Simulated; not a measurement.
Consider the substitution at a C–Al bond: `C=[C](S)[AlH][OH]` + CH₃OH → `C=C(S)OC` + `[OH][AlH2]`.

Isolated molecules relaxed with PBE0-D4/def2-TZVP; ΔE leaves out vibrations. CCSD(T)/CBS adds triple-zeta CCSD(T) − MP2 to the extrapolated MP2 energy (def2 sets, frozen cores). This one scheme is used for every species. DFT in def2-TZVPP. B3LYP here is the variant with VWN-RPA as its local correlation; programs differ in this. Each species was taken in one conformer, which may not be the lowest.

```csv
level,ΔE (kJ/mol),difference from CCSD(T)/CBS
PBE-D4,54.3,-9.5
PBE0-D4,56.7,-7.1
B3LYP-D4,56.1,-7.7
ωB97X-V,50.8,-13.0
ωB97M-V,55.3,-8.5
PBE,54.4,-9.4
r2SCAN,54.9,-8.9
PBE0,56.6,-7.2
B3LYP,55.9,-7.9
HF/def2-TZVPP,56.1,-7.7
MP2/def2-TZVPP,60.7,-3.1
CCSD/def2-TZVPP,60.3,-3.5
CCSD(T)/def2-TZVPP,59.4,-4.4
SCS-MP2/def2-QZVPP,61.8,-2.0
HF/CBS(def2),56.5,-7.3
MP2/CBS(def2),65.1,1.3
CCSD(T)/CBS,63.8,0
```

Largest T1 diagnostic among the species: 0.013.

In def2-TZVPP, CCSD(T) changes the Hartree–Fock value by +3.3 kJ/mol (the triples alone add −0.8 kJ/mol) and MP2 changes it by +4.6 kJ/mol.

CCSD(T)/CBS has its own doubt, a few kJ/mol and more with outer-core shells, so smaller differences from it don't rank the levels.

Wall times of runs on species here (5 to 11 atoms): PBE0-D4/def2-TZVPP single point (4 runs), 0.7 to 2.9 s each on 2 to 4 threads; CCSD(T)/def2-QZVPP single point (2 runs), 30 to 87 s each on 2 threads. They ran on Arm Neoverse V2 or Intel Xeon at 2.8 GHz (where recorded). Some hosts were shared, so the times are rough. The program was a development build.
